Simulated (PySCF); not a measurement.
Someone meant to run DF-MP2/cc-pVDZ run with PySCF on dimethylamine (C2H7N), singlet, geometry from GFN2-xTB.

PySCF was given this input:
```python
from pyscf import gto, scf, mp

mol = gto.Mole()
mol.atom = '''
    C    -0.035698   -0.198129    1.208851
    N    -0.011543    0.580847   -0.011457
    C    -0.031279   -0.245558   -1.200238
    H     0.794952   -0.917191    1.288671
    H     0.001605    0.476314    2.062425
    H    -0.972338   -0.755371    1.245980
    H     0.817452    1.168720   -0.021510
    H     0.799606   -0.967144   -1.248648
    H     0.009203    0.394768   -2.079554
    H    -0.967817   -0.803897   -1.218841
'''
mol.basis = 'cc-pvdz'
mol.charge = 0
mol.spin = 0
mol.verbose = 4
mol.build()

mf = scf.RHF(mol)
mf = mf.density_fit(auxbasis='def2-universal-jkfit')
mf.kernel()

pt = mp.MP2(mf)
pt.kernel()
pt.frozen = 3
print('E(MP2) = %.10f' % pt.e_tot)
```

It wrote (shortened):

```
PySCF version 2.14.0

[INPUT] verbose = 4
[INPUT] num. atoms = 10
[INPUT] num. electrons = 26
[INPUT] charge = 0
[INPUT] spin (= nelec alpha-beta = 2S) = 0
[INPUT] symmetry False subgroup None
[INPUT] Mole.unit = angstrom
[INPUT] Symbol           X                Y                Z      unit          X                Y                Z       unit  Magmom
[INPUT]  1 C     -0.035698000000  -0.198129000000   1.208851000000 AA   -0.067459443195  -0.374409547334   2.284397315407 Bohr   0.0
[INPUT]  2 N     -0.011543000000   0.580847000000  -0.011457000000 AA   -0.021813108656   1.097641750275  -0.021650592209 Bohr   0.0
[INPUT]  3 C     -0.031279000000  -0.245558000000  -1.200238000000 AA   -0.059108743450  -0.464037367696  -2.268121104296 Bohr   0.0
[INPUT]  4 H      0.794952000000  -0.917191000000   1.288671000000 AA    1.502241562175  -1.733239793916   2.435235254669 Bohr   0.0
[INPUT]  5 H      0.001605000000   0.476314000000   2.062425000000 AA    0.003033010430   0.900103009296   3.897418402456 Bohr   0.0
[INPUT]  6 H     -0.972338000000  -0.755371000000   1.245980000000 AA   -1.837452520507  -1.427444312439   2.354560956686 Bohr   0.0
[INPUT]  7 H      0.817452000000   1.168720000000  -0.021510000000 AA    1.544760399978   2.208560716302  -0.040648008939 Bohr   0.0
[INPUT]  8 H      0.799606000000  -0.967144000000  -1.248648000000 AA    1.511036347559  -1.827637283016  -2.359602745986 Bohr   0.0
[INPUT]  9 H      0.009203000000   0.394768000000  -2.079554000000 AA    0.017391149524   0.746003402742  -3.929787521244 Bohr   0.0
[INPUT] 10 H     -0.967817000000  -0.803897000000  -1.218841000000 AA   -1.828909068698  -1.519145162359  -2.303275679391 Bohr   0.0

nuclear repulsion = 84.5375414217099
number of shells = 36
number of NR pGTOs = 127
number of NR cGTOs = 77
basis = cc-pvdz
ecp = {}

******** <class 'pyscf.df.df_jk.DFRHF'> ********
method = DFRHF
initial guess = minao
damping factor = 0
level_shift factor = 0
DIIS = <class 'pyscf.scf.diis.CDIIS'>
diis_start_cycle = 1
diis_space = 8
diis_damp = 0
SCF conv_tol = 1e-09
SCF conv_tol_grad = None
SCF max_cycles = 50
direct_scf = False
Set gradient conv threshold to 3.16228e-05
Initial guess from minao.
******** <class 'pyscf.df.df.DF'> ********
auxbasis = def2-universal-jkfit
init E= -134.563345041086
  HOMO = -0.236186431992121  LUMO = 0.120955991354684  gap/eV = 9.71834
cycle= 1 E= -134.219313043566  delta_E= 0.344  |g|= 0.31  |ddm|= 2.56
  HOMO = -0.361335296855969  LUMO = 0.172821187894975  gap/eV = 14.53514
cycle= 2 E= -134.248506199171  delta_E= -0.0292  |g|= 0.0903  |ddm|= 0.289
  HOMO = -0.362294081309957  LUMO = 0.184145015799329  gap/eV = 14.86937
cycle= 3 E= -134.250768533513  delta_E= -0.00226  |g|= 0.0321  |ddm|= 0.0827
  HOMO = -0.360608845716776  LUMO = 0.183899613165672  gap/eV = 14.81683
cycle= 4 E= -134.251071567394  delta_E= -0.000303  |g|= 0.00528  |ddm|= 0.0323
  HOMO = -0.362527201462584  LUMO = 0.183700427319645  gap/eV = 14.86361
cycle= 5 E= -134.251083045498  delta_E= -1.15e-05  |g|= 0.00197  |ddm|= 0.00921
  HOMO = -0.362132079859225  LUMO = 0.183822027850361  gap/eV = 14.85617
cycle= 6 E= -134.251084956423  delta_E= -1.91e-06  |g|= 0.000599  |ddm|= 0.00377
  HOMO = -0.362329836792125  LUMO = 0.183806277336107  gap/eV = 14.86112
cycle= 7 E= -134.251085220472  delta_E= -2.64e-07  |g|= 0.000179  |ddm|= 0.00172
  HOMO = -0.362336267048342  LUMO = 0.183808429262142  gap/eV = 14.86135
cycle= 8 E= -134.251085249675  delta_E= -2.92e-08  |g|= 3.08e-05  |ddm|= 0.000682
  HOMO = -0.362333465254375  LUMO = 0.183809274535412  gap/eV = 14.86130
cycle= 9 E= -134.251085250537  delta_E= -8.61e-10  |g|= 7.72e-06  |ddm|= 0.000109
  HOMO = -0.36233269103038  LUMO = 0.18380940327275  gap/eV = 14.86128
Extra cycle  E= -134.251085250582  delta_E= -4.56e-11  |g|= 3.59e-06  |ddm|= 1.88e-05
converged SCF energy = -134.251085250582

******** <class 'pyscf.mp.dfmp2.DFRMP2'> ********
nocc = 13, nmo = 77
E(DFRMP2) = -134.725840601835  E_corr = -0.474755351252379
E(SCS-DFRMP2) = -134.726701551347  E_corr = -0.475616300764982
E_corr(same-spin) = -0.108565523928315
E_corr(oppo-spin) = -0.366189827324064
E(MP2) = -134.7258406018
```

Problem. Why isn't this the intended calculation, and what should change?

Solution. frozen was set behind kernel(). The run ends without an error, but with the wrong result: -134.72584 Eh against -134.71780 Eh for the correct input (-5.05 kcal/mol). Signs: MP2 correlation energy -0.4748 Eh in place of -0.4667 Eh. Mend: set it ahead of kernel().
```diff
-pt = mp.MP2(mf)
+pt = mp.MP2(mf, frozen=3)
 pt.kernel()
-pt.frozen = 3
 print('E(MP2) = %.10f' % pt.e_tot)
```
